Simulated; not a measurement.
`BN(C)[SiH2][SiH3]` + `[SiH3][GaH][SH]` → `[SiH3][S][GaH][SiH3]` + `BN(C)[SiH3]` at 400 K and 1 bar (cleavage of the Si–Si bond).

Isolated molecules relaxed with PBE0-D4/def2-TZVP; ΔE leaves out vibrations. CCSD(T)/CBS adds triple-zeta CCSD(T) − MP2 to the extrapolated MP2 energy (def2 sets, frozen cores). For Ga outer-core shells are correlated without core-valence functions, which leaves a few kJ/mol of doubt a bond. Scalar relativity is left out up to krypton. Each species was taken in one conformer, which may not be the lowest.

```
               species  CCSD(T)/CBS energy (Eh)  H − E (kJ/mol)  S (J/(mol·K))
   `BN(C)[SiH2][SiH3]`               -701.75815           326.7          421.8
     `[SiH3][GaH][SH]`              -2613.82650           138.4          381.4
`[SiH3][S][GaH][SiH3]`              -2904.12965           195.1          455.4
         `BN(C)[SiH3]`               -411.47782           271.1          354.8
```

H − E and S are ideal-gas, rigid-rotor, harmonic terms from PBE0-D4/def2-TZVP, for one conformer and one mirror image of each species. 1 Eh = 2625.50 kJ/mol, R = 8.31446 J/(mol·K).

**Question.** By hand: ΔE, ΔH, ΔS and ΔG.

**Answer.** ΔE = (-2904.12965) + (-411.47782) − (-701.75815) − (-2613.82650) = -0.02282 Eh = -59.9 kJ/mol. Δ(H − E) = 195.1 + 271.1 − 326.7 − 138.4 = 1.1, so ΔH = -58.8 kJ/mol. ΔS = 455.4 + 354.8 − 421.8 − 381.4 = 7.0 J/(mol·K). ΔG = -58.8 − 400 × (7.0)/1000 = -61.6 kJ/mol.

**Question.** By hand: the equilibrium constant, and the temperature at which ΔG would vanish if ΔH and ΔS stayed fixed.

**Answer.** log₁₀ K = −ΔG/(RT ln 10) = 8.0. ΔH and −TΔS have one sign here, so there is no such temperature.

The number of gas molecules stays the same, so ΔS is small and ΔH decides. A doubt of 5 kJ/mol in ΔE shifts log₁₀ K by 0.7 here. Other conformers and mirror images would add mixing entropy, several J/(mol·K) or more a flexible species. Modes under 60 cm⁻¹, often nearly free rotors, make the harmonic entropy too high. These are equilibria of isolated gas molecules and say nothing of rates. Largest T1 diagnostic: 0.014 (customary marks: 0.02 for closed shells, 0.045 for open ones).

ΔS is within the doubt of such terms, so its sign, and with it that verdict, could turn.

Wall times of runs on species here (8 to 15 atoms): PBE0-D4/def2-TZVP relaxation (4 runs), 34 to 79 s each; PBE0-D4/def2-TZVP vibrational analysis (4 runs), 2.4 to 4.5 min each. They ran on 2 to 4 threads of various Arm Neoverse and Intel Xeon processors (where recorded). Some hosts were shared with other jobs. The program was a development build.
